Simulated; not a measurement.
Molecule: C$_{4}$H$_{10}$N, charge -1, multiplicity 1. It need not be the lowest isomer of its formula. Whether it binds its extra electron was not tested at this geometry. 
Geometry from a B3LYP-D3(BJ)/def2-TZVP optimisation:
SMILES: CC(C)C[NH-]
```xyz
15

C     -0.4499     1.3943    -0.4933
C     -0.3883    -0.1230    -0.3433
C     -1.7143    -0.6947     0.1552
C      0.8066    -0.5221     0.5524
N      2.0240    -0.0849    -0.0251
H      0.5600     1.7383    -0.7266
H     -0.7592     1.8571     0.4529
H     -1.1565     1.7119    -1.2704
H     -0.1687    -0.5494    -1.3308
H     -1.6569    -1.7834     0.2539
H     -2.5447    -0.4570    -0.5201
H     -1.9637    -0.2862     1.1412
H      0.6819    -1.6421     0.7061
H      0.5513    -0.1086     1.5752
H      2.7642    -0.2133     0.6688
```
Charge -1, spin multiplicity 1.

Basis-set convergence of Hartree-Fock and CCSD correlation energies (hartree) with the program. Cores are frozen in the correlated levels unless marked. Spin-orbit coupling is left out. No relativistic terms. This anion needs diffuse functions, which these sets lack.

```tsv
basis	functions	E(HF)	E(corr, CCSD)
cc-pVDZ	120	-211.65293	-0.83036
cc-pVTZ	290	-211.72396	-0.99313
cc-pVQZ	575	(withheld)	(withheld)
```

Question: Fill in the missing entries.

Answer: 
- cc-pVQZ, E(HF): -211.74310
- cc-pVQZ, E(corr, CCSD): -1.04281
